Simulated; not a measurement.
`[CH3][SnH2]/[CH]=C\F` + `C=N` → `C=[N][SnH2][CH3]` + `C=CF`  (ligand exchange at the Sn–C bond)

Program: an electronic-structure code. Geometries: PBE0-D4/def2-TZVP. ΔE: electronic, gas phase. CBS: MP2 limit from def2 TZ/QZ plus the TZ coupled-cluster correction, frozen cores. This one scheme is used for every species. DFT in def2-TZVPP. B3LYP here is the variant with VWN-RPA as its local correlation; programs differ in this. def2 core potentials past Kr. For Sn outer-core shells are correlated without core-valence functions, which leaves a few kJ/mol of doubt a bond. One conformer a species, not always the lowest.

`[CH3][SnH2]/[CH]=C\F`:

Cartesian coordinates in Å:
```
C 1.735 -0.174 -0.878
Sn -0.119 0.877 -0.744
C -1.124 0.336 1.055
C -1.362 -0.916 1.386
F -0.993 -1.942 0.597
H 2.259 0.097 -1.795
H 2.362 0.073 -0.022
H 1.540 -1.246 -0.879
H -1.116 0.515 -2.084
H 0.138 2.568 -0.677
H -1.462 1.089 1.758
H -1.857 -1.277 2.282
```

`C=N`:

Z-matrix (Å, degrees):
```
C
N 1 1.261
H 1 1.096 2 124.9
H 1 1.092 2 118.8 3 -180.0
H 2 1.021 1 111.0 3 -0.0
```

`C=[N][SnH2][CH3]`:

```xyz
11

C    -0.477   -2.324   -0.151
N    -0.890   -1.173   -0.441
Sn    0.462    0.369   -0.631
C    -0.133    1.863    0.767
H     0.578   -2.609    0.009
H    -1.196   -3.148   -0.037
H     2.028   -0.263   -0.302
H     0.350    0.924   -2.243
H    -1.170    2.140    0.577
H    -0.049    1.473    1.781
H     0.497    2.748    0.671
```

`C=CF`:

Z-matrix (Å, degrees):
```
C
C 1 1.316
H 1 1.081 2 119.2
H 1 1.082 2 121.6 3 -180.0
F 2 1.336 1 122.3 3 180.0
H 2 1.084 1 125.7 3 0.0
```

| level | ΔE (kJ/mol) | difference from CCSD(T)/CBS |
| --- | --- | --- |
| PBE-D4 | -3.0 | -2.1 |
| r2SCAN-D4 | -4.0 | -3.1 |
| PBE0-D4 | -0.3 | 0.6 |
| B3LYP-D4 | -5.4 | -4.5 |
| ωB97X-V | -0.8 | 0.1 |
| ωB97M-V | 0.8 | 1.7 |
| B2PLYP | -5.0 | -4.1 |
| PBE | -4.4 | -3.5 |
| r2SCAN | -4.4 | -3.5 |
| PBE0 | -1.6 | -0.7 |
| B3LYP | -7.5 | -6.6 |
| HF/def2-TZVPP | -6.7 | -5.8 |
| MP2/def2-TZVPP | 1.2 | 2.1 |
| SCS-MP2/def2-TZVPP | -0.7 | 0.2 |
| CCSD/def2-TZVPP | 1.9 | 2.8 |
| CCSD(T)/def2-TZVPP | 2.0 | 2.9 |
| HF/def2-QZVPP | -7.8 | -6.9 |
| MP2/def2-QZVPP | -0.8 | 0.1 |
| SCS-MP2/def2-QZVPP | -2.6 | -1.7 |
| HF/CBS(def2) | -7.9 | -7.0 |
| MP2/CBS(def2) | -1.7 | -0.8 |
| CCSD/CBS(def2) | -1.0 | -0.1 |
| CCSD(T)/CBS | -0.9 | 0 |

Largest T1 diagnostic among the species: 0.013.

In def2-TZVPP, CCSD(T) changes the Hartree–Fock value by +8.7 kJ/mol (the triples alone add +0.1 kJ/mol) and MP2 changes it by +7.9 kJ/mol.

CCSD(T)/CBS has its own doubt, a few kJ/mol and more with outer-core shells, so smaller differences from it don't rank the levels.

Wall times of runs on species here (5 to 12 atoms): PBE-D4/def2-TZVPP single point (4 runs), 1.1 to 5.5 s each on 2 to 4 threads; B3LYP-D4/def2-TZVPP single point (4 runs), 0.95 to 23 s each on 2 to 4 threads; B97M-V/def2-TZVPP single point (2 runs), 3.2 to 3.7 s each on 2 threads; PBE0-D4/def2-TZVP relaxation (4 runs), 8 to 71 s each on 2 to 4 threads; PBE0-D4/def2-TZVP vibrational analysis (2 runs), 11 to 30 s each on 2 threads; CCSD(T)/def2-TZVPP single point (4 runs), 2.5 s to 9.9 min each on 2 to 4 threads. They ran on AMD EPYC or Arm Neoverse V2 (where recorded). Some hosts were shared, so the times are rough. The program was a development build.
